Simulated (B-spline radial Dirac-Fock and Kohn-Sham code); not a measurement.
# Magnetic form factor of the 5d shell of No²⁹⁺

System: nobelium as No²⁹⁺, 1s2 2s2 2p6 3s2 3p6 3d10 4s2 4p6 4d10 4f14 5s2 5p6 5d5.

These are calculated numbers from an atomic code on a B-spline grid; the model is configuration-average Dirac-Fock orbitals. ⟨j_K⟩ is the integral of the 5d radial density with the spherical Bessel function j_K(4πsr), s = sin θ/λ.

```csv
s (Å⁻¹),⟨j0⟩,⟨j2⟩,⟨j4⟩
0,1.0000,0.0000,0.0000
0.08,0.9791,0.0083,0.0000
0.1,0.9676,0.0129,0.0001
0.12,0.9536,0.0184,0.0001
0.14,0.9372,0.0248,0.0002
0.16,0.9187,0.0320,0.0004
0.19,0.8869,0.0443,0.0007
0.22,0.8509,0.0579,0.0012
0.26,0.7971,0.0779,0.0024
0.3,0.7379,0.0993,0.0040
0.35,0.6583,0.1268,0.0071
0.41,0.5583,0.1590,0.0124
0.48,0.4414,0.1928,0.0212
0.56,0.3154,0.2225,0.0345
0.66,0.1803,0.2423,0.0552
0.77,0.0702,0.2399,0.0805
0.9,-0.0051,0.2090,0.1085
1.06,-0.0307,0.1463,0.1311
1.24,-0.0084,0.0725,0.1338
1.45,0.0326,0.0126,0.1093
```

Radial moments of the shell: ⟨r²⟩ = 0.4463, ⟨r⁴⟩ = 0.2767, ⟨r⁶⟩ = 0.2180 in powers of bohr.
